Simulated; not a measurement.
Energy profile

The step: C₂H₇AlO ([CH3][Al]([CH3])[OH]) + H₂ → CH₅AlO ([CH3][AlH][OH]) + CH₄; bonds formed: Al1–H6, C2–H5; bonds broken: Al1–C2, H5–H6 (atoms numbered as in the saddle structure below).

```
atom    x (Å)    y (Å)    z (Å)
 Al1   0.2229  -0.5108   0.2528
  C2   0.5268   1.5078  -0.3413
  C3  -1.5393  -1.1302  -0.2584
  O4   1.6103  -1.4729   0.0514
  H5   0.3775   0.9523   1.0302
  H6   0.2111   0.2793   1.8276
  H7  -0.4082   2.0266  -0.5577
  H8   0.9494   1.1461  -1.2904
  H9   1.2539   2.2272   0.0438
 H10  -1.7461  -2.1248   0.1439
 H11  -2.3194  -0.4538   0.1010
 H12  -1.6302  -1.1934  -1.3467
 H13   2.4908  -1.2533   0.3441
```

Electronic energies by CCSD(T) at an estimated basis limit (MP2 extrapolated from triple and quadruple zeta, plus CCSD(T) − MP2 in triple zeta), on PBE0-D4/def2-TZVP structures; C$_{2}$H$_{9}$AlO, singlet; no counterpoise correction. Basis: def2-TZVPP and def2-QZVPP; cores frozen in the correlated methods. Extrapolation: Hartree–Fock as exp(−7.88 √X), correlation as X^−2.97.

Problem. Give the profile in kJ/mol, counted from the separated reactants. (Judge from chemistry; the value comes from the calculation.)

Solution. By the calculation:
```
                                                                                                                                              point  kJ/mol
separated: C$_{2}$H$_{7}$AlO (linked as [CH3][Al]([CH3])[OH]; Al1, C2, C3, O4, H7, H8, H9, H10, H11, H12, H13; singlet) + H$_{2}$ (H5, H6; singlet)     0.0
                                                                                                                                    start structure    -5.4
                                                                                                                                             saddle   131.0
                                                                                                                                      end structure   -32.7
           separated: CH$_{5}$AlO (linked as [CH3][AlH][OH]; Al1, C3, O4, H6, H10, H11, H12, H13; singlet) + CH$_{4}$ (C2, H5, H7, H8, H9; singlet)   -23.5
```

No T1 diagnostic of these runs exceeds 0.012.

For scale, one of the runs: CCSD(T)/def2-TZVPP, 261 basis functions, launched by `dft run in.yaml --threads 3 --pin off --events-out ev --progress --plain --max-ram 6092MiB`. Hardware: 3 CPU threads of an Intel Xeon, shared host. Wall time 3.3 min; peak host memory 2.5 GiB.
